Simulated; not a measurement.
`[CH3][Al]([CH3])[CH2]F` + `NB(F)F` → `[CH3][AlH][CH2]F` + `CNB(F)F`  (redistribution)

Calculated with an electronic-structure code (gas phase, PBE0-D4/def2-TZVP geometries, no zero-point term in ΔE). CCSD(T)/CBS adds triple-zeta CCSD(T) − MP2 to the extrapolated MP2 energy (def2 sets, frozen cores). Functionals use def2-TZVPP. Each species was taken in one conformer, which may not be the lowest.

Task: Is it downhill or uphill in electronic energy at CCSD(T)/CBS, and by how much? (Best estimate.)

Result: The calculation gave: Uphill: ΔE = +0.85 eV.

Task: What do these levels give: LDA (SPW92), B97M-V, r2SCANh-D4, revPBE, CCSD/def2-SVP, CCSD(T)/def2-SVP, HF/def2-TZVPP, MP2/def2-TZVPP, SCS-MP2/def2-TZVPP, CCSD(T)/def2-TZVPP, MP2/def2-QZVPP, HF/CBS(def2)? (Estimate.)

Result: the program gave: LDA (SPW92) 0.79, B97M-V 0.78, r2SCANh-D4 0.87, revPBE 0.83, CCSD/def2-SVP 0.63, CCSD(T)/def2-SVP 0.63, HF/def2-TZVPP 0.71, MP2/def2-TZVPP 0.87, SCS-MP2/def2-TZVPP 0.80, CCSD(T)/def2-TZVPP 0.82, MP2/def2-QZVPP 0.88, HF/CBS(def2) 0.71 eV.

Largest T1 diagnostic among the species: 0.011.

At CCSD(T), def2-SVP lies −0.22 eV from the extrapolated value and def2-TZVPP −0.02 eV. In def2-TZVPP, CCSD(T) changes the Hartree–Fock value by +0.11 eV (the triples alone add +0.01 eV) and MP2 changes it by +0.16 eV. Leaving LDA and LC-ωPBE aside and taking each functional with its dispersion term where it has one, the values, not all of them listed here, spread over 0.10 eV, from B97M-V to r2SCAN-D4. LDA lies −0.04 eV from PBE without D4.

Wall times of runs on species here (6 to 13 atoms): LC-wPBE/def2-TZVPP single point (2 runs), 2.2 to 3.1 s each; r2SCANh-D4/def2-TZVPP single point (4 runs), 2.5 to 6.5 s each; MP2/def2-QZVPP single point (4 runs), 12 to 28 s each; PBE0-D4/def2-TZVP vibrational analysis (4 runs), 53 s to 2.9 min each. They ran on 2 to 4 threads of Arm Neoverse V2 (where recorded). Some hosts were shared with other jobs. The program was a development build.
